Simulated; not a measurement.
Ta4+, configuration [Kr] 4d10 4f14 5s1 5p6 5d1 6d1 (not the ground configuration).

Calculated with a radial shooting solver on a logarithmic mesh with Libxc functionals: scalar-relativistic Kohn-Sham, XLYP, spin-polarised, spherical densities, finite nucleus; open shells are filled with parallel spins first (spin-orbit coupling, left out, can overturn this in heavy ions); Fermi nuclear charge, rms radius 5.3507 fm.

Energy parts (hartree):
total: -15597.4996
kinetic: 17132.2897
electron-nucleus: -38379.9485
Hartree: 5965.3190
exchange-correlation: -315.1598

Orbitals (lengths in bohr, moments of r in powers of bohr):
| orbital | occ. | eigenvalue (hartree) | <r^2> |
|---|---|---|---|
| 1s up | 1 | -2477.395 | 0.0004787 |
| 1s down | 1 | -2477.390 | 0.0004787 |
| 2s up | 1 | -427.3292 | 0.007375 |
| 2s down | 1 | -427.3229 | 0.007375 |
| 2p up | 3 | -374.8287 | 0.006082 |
| 2p down | 3 | -374.8230 | 0.006082 |
| 3s up | 1 | -99.40944 | 0.04795 |
| 3s down | 1 | -99.40536 | 0.04795 |
| 3p up | 3 | -83.78820 | 0.04865 |
| 3p down | 3 | -83.78391 | 0.04864 |
| 3d up | 5 | -65.53609 | 0.04037 |
| 3d down | 5 | -65.53085 | 0.04037 |
| 4s up | 1 | -21.84096 | 0.2377 |
| 4s down | 1 | -21.83220 | 0.2377 |
| 4p up | 3 | -16.71635 | 0.2707 |
| 4p down | 3 | -16.70700 | 0.2705 |
| 4d up | 5 | -10.15033 | 0.3174 |
| 4d down | 5 | -10.13815 | 0.3166 |
| 5s up | 1 | -4.61902 | 1.303 |
| 5s down | 0 | -4.55417 | 1.302 |
| 5p up | 3 | -3.32893 | 1.719 |
| 5p down | 3 | -3.26240 | 1.730 |
| 4f up | 7 | -2.88455 | 0.4970 |
| 4f down | 7 | -2.86242 | 0.4903 |
| 5d up | 1 | -1.79981 | 3.053 |
| 5d down | 0 | -1.74859 | 3.154 |
| 6s up | 0 | -1.53334 | 6.568 |
| 6s down | 0 | -1.52083 | 6.479 |
| 6p up | 0 | -1.20487 | 9.035 |
| 6d up | 1 | -0.80521 | 15.58 |
| 5f up | 0 | -0.75719 | 11.27 |
| 7d up | 0 | -0.45477 | 46.12 |

The highest occupied level is 6d up at -21.911 eV. The configuration is held as typed, so some empty levels lie below it. The density falls to 0.001 e/bohr^3 at r = 4.54 bohr.

The calculation behind this took 0.44 s (wall time) on one thread (processor not recorded).
